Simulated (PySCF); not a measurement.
What settings do to a single point of PmF3(H2O)

The sound run of PmF3(H2O) (singlet in the valence; each metal's 4f electrons, 4 of them, lie in its core potential, out of spins and levels) uses PySCF 2.14.0, RKS TPSS, Pm lcecp-1-SVP with ECP50, F def2-SVP, O def2-SVP, H def2-SVP; non-relativistic Hamiltonian with scalar-relativistic core potentials where named; density fitting; no spin-orbit coupling, grid (50, 194), threshold 1e-8 Eh and 55 cycles, at the relaxed geometry:

```xyz
7

Pm    0.0899   -0.0894    0.0894
F     1.1459    1.3585    1.1773
F    -1.3232   -1.1813    1.1813
F     1.1459   -1.1773   -1.3585
O    -1.3491    1.3706   -1.3706
H    -1.6984    2.2542   -1.1522
H    -1.6984    1.1522   -2.2542
```

There Pm1 has a Mulliken charge of 1.11 e and the dipole about the centre of mass is 6.93 D. Each run below changes one thing and starts from free metal ions and neutral atoms unless it says otherwise; with 55 cycles, smearing, a level shift and second-order steps follow where DIIS fails, and their cycles count. Energy shifts count from the sound run. On f atoms grids over 110 angular points are at least (60, 302).

```json
{"change": "start from the bare core Hamiltonian, limit 66 cycles", "outcome": "converged", "cycles": "14", "energy shift (eV)": "0.0000", "largest force component (eV/Å)": "0.00", "charge on Pm1 (e)": "1.11", "dipole about the centre of mass (D)": "6.93"}
{"change": "threshold 1e-05", "outcome": "converged", "cycles": "6", "energy shift (eV)": "0.0000", "largest force component (eV/Å)": "0.01", "charge on Pm1 (e)": "1.10", "dipole about the centre of mass (D)": "6.93"}
{"change": "all coordinates × 0.94", "outcome": "converged", "cycles": "9", "energy shift (eV)": "0.87", "largest force component (eV/Å)": "3.22", "charge on Pm1 (e)": "0.99", "dipole about the centre of mass (D)": "6.52"}
```

(1) How does the run with this change end: spin (2S) set to 8, limit 64 cycles?

Forces carry noise of the integration grid, about 0.01 to 0.03 eV/Å.

No frequency check is given that shows the relaxed geometry to be a minimum. An lcecp potential fixes the number of 4f electrons, so in runs with it no electron can move into or out of that shell.

## Answers

(1) outcome not converged, cycles 64.

Run times: 6 timed runs behind this (inputs of 7 atoms; 1 unconverged or failed) lasted 4.3 to 43 s of wall time each (median 15 s), on 2 threads of Arm Neoverse V2. The hosts were shared with other jobs, which can slow a run.
